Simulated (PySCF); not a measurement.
**Vertical excitation energies**

Species: Ga(CNMe)F3, C₂H₃F₃GaN.
SMILES: `C[N+]#[C-]->[Ga]([F])([F])[F]`

Method: TDDFT PBE0/def2-SVPD, vertical, gas phase, core orbitals frozen in the response in PySCF. Isolated species at its PBE0-D3(BJ)/def2-SVP geometry, gas phase. Relativistic effects, spin–orbit coupling among them, are left out although an element past zinc is present.

Q: List the vertical singlet excitations with oscillator strengths and describe the spectrum.

A: 

```csv
state,E (eV),E (kJ/mol),λ (nm),f,|μ| (D),"main configurations (H = HOMO, L = LUMO)"
S1,7.32,707,169.3,0.0008,0.17,H→L/L+1 (≥92%)
S2,7.33,707,169.2,0.0009,0.18,H→L/L+1 (≥90%)
S3,7.41,715,167.4,0.0035,0.35,"H-2/H-1→L/L+1 (≥64%), H-3→L/L+1 (≥29%)"
S4,7.41,715,167.3,0.0041,0.38,"H-2/H-1→L/L+1 (≥58%), H-3→L/L+1 (≥35%)"
S5,7.42,716,167.2,0.0003,0.10,H-2/H-1→L/L+1 (≥92%)
S6,7.45,719,166.4,0.0063,0.47,"H-3→L/L+1 (≥57%), H-2/H-1→L/L+1 (≥28%)"
S7,7.46,720,166.2,0.0066,0.48,"H-3→L/L+1 (≥61%), H-2/H-1→L/L+1 (≥24%)"
S8,7.47,721,166.0,0.011,0.62,H-2/H-1→L/L+1 (≥95%)
S9,7.51,724,165.1,0.0001,0.06,"H-5→L/L+1 (≥44%), H-4→L/L+1 (≥44%)"
S10,7.58,732,163.5,0.022,0.87,H-4→L/L+1 (≥87%)
S11,7.59,732,163.4,0.032,1.05,"H-5→L/L+1 (≥75%), H-4→L/L+1 (≥8%)"
S12,7.59,732,163.4,0.0079,0.53,"H-5→L/L+1 (≥49%), H-4→L/L+1 (≥36%)"
S13,7.82,754,158.6,0.0000,0.01,"H-8→L/L+1 (≥28%), H-9→L/L+1 (≥28%), H-6→L/L+1 (≥14%)"
S14,8.09,781,153.3,0.0038,0.35,"H-9→L/L+1 (≥25%), H-8→L/L+1 (≥25%), H-6→L/L+1 (≥18%)"
S15,8.09,781,153.3,0.0042,0.37,"H-9→L/L+1 (≥25%), H-8→L/L+1 (≥25%), H-6→L/L+1 (≥18%)"
```

Triplets (Tamm–Dancoff): T1 6.40 eV, H-8→L/L+1 (≥32%), H-9→L/L+1 (≥32%), H-6→L/L+1 (≥11%); T2 6.64 eV, H-3→L/L+1 (≥82%), H-10→L/L+1 (≥10%); T3 6.65 eV, H-3→L/L+1 (≥82%), H-10→L/L+1 (≥10%).

The lowest singlet level (S1/S2) lies at 7.32 eV (169 nm, vacuum ultraviolet) and is very weak. The strongest level in the table is S10/S11 at 7.58 eV (164 nm, f = 0.053 summed). S1/S2, S3/S4/S5, S6/S7, S10/S11/S12 and S14/S15 lie within about 0.01 eV of each other in each set. Löwdin shares by element: HOMO fluorine 100%; LUMO (one of a set within 0.03 eV) carbon 50%, nitrogen 32%, gallium 8%. Of the 15 states listed, 3 reach f = 0.01 and 3 stay under 0.0005. Weighted by f, the mean energy of these states is 7.58 eV. The oscillator strengths of these states sum to 0.103; summed over the whole spectrum of an exact calculation they would give the number of electrons, 80 (Thomas–Reiche–Kuhn). Orbitals of the list HOMO-3 to LUMO+2 that lie within 0.01 eV of each other are written together with a slash and their weights summed (≥ marks a lower bound); for degenerate orbitals outside that list single weights are arbitrary. Only the lowest 15 singlets were computed, as vertical energies without vibronic structure.

Timing: the TDDFT PBE0/def2-SVPD run behind this (10 atoms in its input) needed 28 s of wall time on one thread of Intel Xeon 6975P-C, with a peak memory of 0.87 GiB. The host was shared, so the time is rough.
